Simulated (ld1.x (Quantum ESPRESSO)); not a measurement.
**V (Z = 23) ultrasoft: all-electron and pseudo phase curves**

```json
{"Element": "V (Z = 23)", "Generator": "ld1.x (Quantum ESPRESSO) 7.5", "Type": "ultrasoft", "Functional": "Wu–Cohen", "Relativity": "scalar-relativistic", "Frozen core": "[Ne] 3s2", "Valence charge": "11", "Reference configuration": "3p6 3d3 4s1.5 4p0.5", "Partial waves": "4s (bound): rcut 2.22, rcutus 2.62 bohr; 4s channel at 1.25 Ry: rcut 2.22, rcutus 2.62 bohr; 3p (bound): rcut 1.58, rcutus 2.06 bohr; 4p (bound): rcut 1.58, rcutus 2.06 bohr; 3d (bound): rcut 1.78, rcutus 2.32 bohr; 3d channel at 0.4 Ry: rcut 1.78, rcutus 2.32 bohr", "Local potential": "all-electron potential smoothed inside 2.32 bohr (lloc = -2)", "Core correction": "a·sin(br)/r model core inside 1.90 bohr", "Augmentation charge": "PSQ, radius 1.82 bohr"}
```

The phase is arctan(r·u′/u) with u = r·R(r), unwrapped; energies in Ry, scanned from -5 to 5 Ry. A pole is an energy at which the radial function vanishes at the test radius. The pseudo phase is shifted by a multiple of π to meet the all-electron one at the reference energy, and phase errors are pseudo minus all-electron; the curves can meet again beyond the range given. Levels narrower than the energy grid can be missing from the lists of poles.

```
channel  radius (bohr)  reference energy (Ry)  poles, all-electron  poles, pseudo  unbroken range about the reference energy with phases within 0.05 rad  phase error 1 Ry above the reference energy (rad)
      s           2.85                  -0.38                 1.37     1.37, 4.97                                                              below 3.5                                             -0.000
      p           2.85                  -0.13          -3.26, 2.21    -3.26, 2.22                                                              below 4.8                                             +0.000
      d           2.85                  -0.43          -0.28, 3.61    -0.28, 3.73                                                        the whole range                                             +0.000
```

Phases in the p channel:

| E (Ry) | all-electron | pseudo |
| --- | --- | --- |
| -5.00 | 1.403 | 1.403 |
| -4.48 | 1.390 | 1.390 |
| -3.96 | 1.373 | 1.373 |
| -3.44 | 1.314 | 1.314 |
| -2.92 | -1.772 | -1.772 |
| -2.40 | -1.810 | -1.810 |
| -1.88 | -1.851 | -1.851 |
| -1.36 | -1.912 | -1.912 |
| -0.84 | -2.024 | -2.024 |
| -0.32 | -2.299 | -2.299 |
| 0.20 | -3.246 | -3.246 |
| 0.72 | -4.234 | -4.233 |
| 1.24 | -4.525 | -4.524 |
| 1.76 | -4.647 | -4.646 |
| 2.28 | -4.721 | -4.720 |
| 2.80 | -4.778 | -4.777 |
| 3.32 | -4.835 | -4.833 |
| 3.84 | -4.907 | -4.902 |
| 4.36 | -5.026 | -5.013 |
| 4.88 | -5.321 | -5.267 |

Timing: the calculation behind this took 3.5 s on one thread (processor not recorded).
